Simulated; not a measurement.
Consider the ligand exchange at the Si–N bond: `[SiH3]NC(Cl)=[Se]` + `[NH2][AlH][OH]` → `[OH][AlH][NH][SiH3]` + `NC(Cl)=[Se]`.

Isolated molecules relaxed with PBE0-D4/def2-TZVP; ΔE leaves out vibrations. CCSD(T)/CBS adds triple-zeta CCSD(T) − MP2 to the extrapolated MP2 energy (def2 sets, frozen cores). This one scheme is used for every species. For Se outer-core shells are correlated without core-valence functions, which leaves a few kJ/mol of doubt a bond. Scalar relativity is left out up to krypton. Each species was taken in one conformer, which may not be the lowest.

`[SiH3]NC(Cl)=[Se]`:

Z-matrix (Å, degrees):
```
Si
N 1 1.768
H 1 1.479 2 110.8
H 1 1.479 2 110.8 3 -123.7
H 1 1.482 2 102.6 3 118.1
C 2 1.339 1 128.3 3 61.8
H 2 1.012 1 119.5 3 -118.2
Se 6 1.776 2 126.5 1 180.0
Cl 6 1.743 2 111.2 1 0.0
```

`[NH2][AlH][OH]`:

Z-matrix (Å, degrees):
```
N
Al 1 1.760
H 1 1.006 2 124.4
H 1 1.007 2 125.1 3 -180.0
O 2 1.698 1 116.8 3 -180.0
H 2 1.579 1 120.8 3 -0.1
H 5 0.955 2 123.2 1 180.0
```

`[OH][AlH][NH][SiH3]`:

Z-matrix (Å, degrees):
```
Si
N 1 1.727
H 1 1.491 2 111.8
H 1 1.483 2 108.0 3 -120.1
H 1 1.491 2 111.8 3 119.7
Al 2 1.775 1 130.8 3 120.0
H 2 1.012 1 114.2 3 -59.9
O 6 1.693 2 117.1 1 0.1
H 6 1.579 2 120.3 1 -180.0
H 8 0.955 6 123.7 2 -179.9
```

`NC(Cl)=[Se]`:

Cartesian coordinates in Å:
```
N 0.331 -0.335 -0.617
C -0.265 0.256 0.415
Cl 0.554 -0.101 1.905
Se -1.711 1.285 0.327
H 1.150 -0.907 -0.495
H -0.058 -0.199 -1.535
```

```json
{"species": "`[SiH3]NC(Cl)=[Se]`", "SCS-MP2/def2-TZVPP energy (Eh)": "-3243.91461"}
{"species": "`[NH2][AlH][OH]`", "SCS-MP2/def2-TZVPP energy (Eh)": "-374.26458"}
{"species": "`[OH][AlH][NH][SiH3]`", "SCS-MP2/def2-TZVPP energy (Eh)": "-664.52449"}
{"species": "`NC(Cl)=[Se]`", "SCS-MP2/def2-TZVPP energy (Eh)": "-2953.65634"}
```

(1) Work out ΔE.

(2) What do rigid-rotor, harmonic-oscillator terms from PBE0-D4/def2-TZVP frequencies (298.15 K, 1 bar) make of the CCSD(T)/CBS value? (Estimate.)

Largest T1 diagnostic among the species: 0.016.

## Answers

(1) ΔE = (-664.52449) + (-2953.65634) − (-3243.91461) − (-374.26458) = -0.00164 Eh = -4.3 kJ/mol. CCSD(T)/CBS gives -3.8 kJ/mol.

(2) Computed: ΔZPE = +0.8 kJ/mol, ΔH = -3.0 kJ/mol, ΔS = 12 J/(mol·K), ΔG = -6.6 kJ/mol.

Leaving LDA and LC-ωPBE aside and taking each functional with its dispersion term where it has one, the values, not all of them listed here, spread over 5.6 kJ/mol, from r2SCAN0-D4 to BLYP-D4. The D4 term adds +3.6 kJ/mol with B3LYP and +2.0 kJ/mol with PBE0; it sums over pairs of atoms, weighted by their polarisabilities, and B3LYP, whose exchange is more repulsive, gets the larger term.

B3LYP here is the variant with VWN-RPA as its local correlation; programs differ in this.

Wall-clock times of runs on species here (6 to 10 atoms): BLYP-D4/def2-TZVPP single point (4 runs), 1.3 to 2.4 s each; LC-wPBE/def2-TZVPP single point (4 runs), 2.2 to 3.1 s each; PBE0-D4/def2-TZVPP single point (4 runs), 2.1 to 5.5 s each; PBE0-D4/def2-TZVP relaxation (4 runs), 19 to 51 s each; CCSD(T)/def2-TZVPP single point (4 runs), 16 s to 4.8 min each; PBE0-D4/def2-TZVP vibrational analysis (4 runs), 62 s to 2.8 min each. They ran on 2 to 4 threads of various AMD EPYC, Arm Neoverse and Intel Xeon processors (where recorded). Some hosts were shared, so the times are rough. The program was a development build.
